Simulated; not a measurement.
Po58+, 26 electrons, occupied as [Ar] 3d8.

Calculated with a radial shooting solver on a logarithmic mesh with Libxc functionals: Dirac Kohn-Sham, relativistic LDA (MacDonald-Vosko exchange, VWN5 correlation), spin-unpolarised, spherical densities, finite nucleus; open shells fill j = l - 1/2 first; Fermi nuclear charge, rms radius 5.5628 fm.

Energy parts (hartree):
| part | energy |
|---|---|
| total | -19209.3376 |
| kinetic | 22843.4961 |
| electron-nucleus | -44755.0564 |
| Hartree | 2911.6184 |
| exchange-correlation | -209.3958 |

Orbitals (lengths in bohr, moments of r in powers of bohr; r(90%) holds 90 % of the orbital's charge):
orbital  occ.  eigenvalue (hartree)  r(90%)      <r>
1s1/2       2             -3529.736  0.0287  0.01561
2s1/2       2             -745.4865   0.102  0.06474
2p1/2       2             -723.3065  0.0887  0.05294
2p3/2       4             -633.6614   0.101  0.06196
3s1/2       2             -271.6994   0.240   0.1639
3p1/2       2             -262.1269   0.231   0.1540
3p3/2       4             -240.4570   0.251   0.1688
3d3/2       4             -225.5729   0.224   0.1453
3d5/2       4             -220.8326   0.230   0.1498

The highest occupied level is 3d5/2 at -6009.2 eV. Summed over all electrons, <r^2> = 0.4878 bohr^2, which gives a Langevin (diamagnetic) susceptibility term of -0.386 x 10^-6 cm^3/mol. The electron density at the nucleus is 3.141e+06 e/bohr^3. For comparison, the ionisation energy in NIST's Atomic Spectra Database is 6084 eV (theoretical). In exact Kohn-Sham theory the highest level is minus the ionisation energy; the functional's error, spin-orbit coupling or QED terms that a run lacks, the filling of open shells and the uncertainty of a tabulated value can all part the two. The density falls to 0.001 e/bohr^3 at r = 0.55 bohr.

Beside tabulated values, note that spin-unpolarised runs miss the spin-polarisation part of the exchange energy of open shells.

Cost: the run behind this took 0.07 s of wall time on one thread (processor not recorded).
